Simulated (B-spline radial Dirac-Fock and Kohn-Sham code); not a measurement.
**Electron momentum distribution of Mt³⁴⁺: Compton profiles**

System: meitnerium as Mt³⁴⁺ in the configuration [Xe] 4f14 5d7 (predicted ground configuration).

Level of theory: the impulse approximation on Dirac-Fock orbitals of the configuration average with a finite nucleus; a radial B-spline solver. pz is in atomic units of momentum; subshell profiles are per electron, for a selection of subshells; open shells are spread over both j values by their weights.

```csv
pz,J total,J 2s1/2,J 3p1/2,J 5p1/2,J 5d5/2
0,3.596,0.0202,0.0257,0.0990,0.0881
0.4,3.588,0.0202,0.0257,0.0990,0.0881
0.5,3.583,0.0202,0.0257,0.0989,0.0881
0.6,3.577,0.0202,0.0257,0.0989,0.0881
0.8,3.563,0.0202,0.0257,0.0988,0.0881
1,3.544,0.0202,0.0257,0.0985,0.0880
1.2,3.520,0.0202,0.0257,0.0980,0.0880
1.4,3.492,0.0202,0.0257,0.0972,0.0879
1.6,3.458,0.0201,0.0257,0.0961,0.0877
1.8,3.419,0.0201,0.0257,0.0946,0.0874
2,3.374,0.0201,0.0257,0.0926,0.0870
2.5,3.238,0.0200,0.0257,0.0857,0.0846
3,3.072,0.0199,0.0257,0.0760,0.0801
4,2.684,0.0197,0.0256,0.0520,0.0636
5,2.304,0.0194,0.0254,0.0301,0.0416
7,1.771,0.0186,0.0247,0.0112,0.0120
10,1.270,0.0170,0.0223,0.00943,0.00692
15,0.6830,0.0137,0.0155,0.00210,0.00253
20,0.4024,0.0103,0.00855,0.00114,0.000661
30,0.1711,0.00478,0.00179,0.000462,0.000491
40,0.08585,0.00188,0.000881,9.16e-05,0.000202
60,0.02938,0.000494,0.000729,6.01e-05,2.26e-05
100,0.007614,0.000402,0.000197,1.82e-05,< 1e-6
```

J(0) = 3.596. The 5p3/2 subshell gives the largest part, 12 %.

Mean momentum ⟨p⟩ by subshell (a.u.): 1s1/2 163, 2s1/2 57.5, 2p1/2 73.4, 2p3/2 50.6, 3s1/2 27.2, 3p1/2 32.2, 3p3/2 25.5, 3d3/2 30.6, 3d5/2 28.9, 4s1/2 14.7, 4p1/2 16.6, 4p3/2 14.0, 4d3/2 15.8, 4d5/2 15.1, 4f5/2 16.9, 4f7/2 16.6, 5s1/2 8.38, 5p1/2 9.13, 5p3/2 8.06, 5d3/2 8.73, 5d5/2 8.46.

Values without a named source are computed, but for edge energies of neutral atoms, which are taken from tables.
